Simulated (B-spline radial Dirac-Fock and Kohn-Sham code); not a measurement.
# Auger parameter of radium: the K level and its strongest K-LL line

Calculated with a radial B-spline solver, using Dirac-Fock (average of configuration) total-energy differences with a finite nucleus, the Breit interaction including its frequency dependence, and self-energy and vacuum-polarisation corrections. The modified Auger parameter α′ is the binding energy plus the kinetic energy of the Auger electron; it does not depend on the energy zero. For free ions it tends to fall with charge, since less charge screens the final holes.

```csv
species,configuration,binding 1s (eV),Auger line,kinetic (eV),α′ (eV)
Ra,[Rn] 7s2,103916.7,L2L3 J=2,69648.6,173565.3
Ra⁺,[Rn] 7s1,103922.8,L2L3 J=2,69641.3,173564.1
Ra⁺,[Rn] 7p1,103924.1,L2L3 J=2,69640.1,173564.2
Ra²⁺,[Xe] 4f14 5d10 6s2 6p6,103929.9,L2L3 J=2,69633.2,173563.2
Ra²⁺ (Watson 2.2 Å),[Xe] 4f14 5d10 6s2 6p6,103916.9,L2L3 J=2,69646.3,173563.2
Ra³⁺,[Xe] 4f14 5d10 6s2 6p5,103943.0,L2L3 J=2,69619.3,173562.3
Ra⁴⁺,[Xe] 4f14 5d10 6s2 6p4,103956.9,L2L3 J=2,69604.7,173561.6
Ra⁵⁺,[Xe] 4f14 5d10 6s2 6p3,103971.6,L2L3 J=2,69589.5,173561.1
Ra⁶⁺,[Xe] 4f14 5d10 6s2 6p2,103987.0,L2L3 J=2,69573.5,173560.5
Ra⁷⁺,[Xe] 4f14 5d10 6s2 6p1,104003.1,L2L3 J=2,69557.0,173560.1
```

Run times: 5 of the runs behind this took 47 s to 1.7 min of wall time each (median 69 s), on one thread of various Arm Neoverse and Intel Xeon processors. The hosts were shared, so the times are rough.
